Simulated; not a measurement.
Consider the ligand exchange at the Si–C bond: `CC([SiH3])CCl` + `NC(N)(F)F` → `NC(F)(F)N[SiH3]` + `CCCCl`.

Program: an electronic-structure code. Geometries: PBE0-D4/def2-TZVP. ΔE: electronic, gas phase. CBS: MP2 limit from def2 TZ/QZ plus the TZ coupled-cluster correction, frozen cores. DFT in def2-TZVPP. B3LYP here is the variant with VWN-RPA as its local correlation; programs differ in this. One conformer a species, not always the lowest.

| level | ΔE (kJ/mol) | difference from CCSD(T)/CBS |
| --- | --- | --- |
| PBE-D4 | -48.5 | 7.8 |
| r2SCAN-D4 | -55.1 | 1.2 |
| B3LYP-D4 | -58.1 | -1.8 |
| B2PLYP | -59.5 | -3.2 |
| PBE | -49.8 | 6.5 |
| r2SCAN | -55.5 | 0.8 |
| PBE0 | -53.2 | 3.1 |
| B3LYP | -60.3 | -4.0 |
| HF/def2-TZVPP | -70.7 | -14.4 |
| MP2/def2-TZVPP | -56.3 | 0.0 |
| SCS-MP2/def2-TZVPP | -59.6 | -3.3 |
| CCSD/def2-TZVPP | -58.2 | -1.9 |
| CCSD(T)/def2-TZVPP | -55.8 | 0.5 |
| HF/def2-QZVPP | -71.5 | -15.2 |
| SCS-MP2/def2-QZVPP | -60.2 | -3.9 |
| CCSD/CBS(def2) | -58.7 | -2.4 |
| CCSD(T)/CBS | -56.3 | 0 |

Largest T1 diagnostic among the species: 0.011.

From PBE to PBE0 (25 % exact exchange), in def2-TZVPP and without D4, ΔE moves by −3.3 kJ/mol. In def2-TZVPP, CCSD(T) changes the Hartree–Fock value by +14.9 kJ/mol (the triples alone add +2.4 kJ/mol) and MP2 changes it by +14.4 kJ/mol.

CCSD(T)/CBS has its own doubt, a few kJ/mol and more with outer-core shells, so smaller differences from it don't rank the levels.

Wall times of runs on species here (9 to 14 atoms): PBE-D4/def2-TZVPP single point (4 runs), 1.1 to 7.5 s each; B3LYP-D4/def2-TZVPP single point (4 runs), 1.7 to 14 s each; MP2/def2-QZVPP single point (4 runs), 9 to 61 s each; CCSD(T)/def2-TZVPP single point (4 runs), 93 s to 11 min each. They ran on 2 to 4 threads of various AMD EPYC, Arm Neoverse and Intel Xeon processors. The hosts were shared with other jobs. The program was a development build.
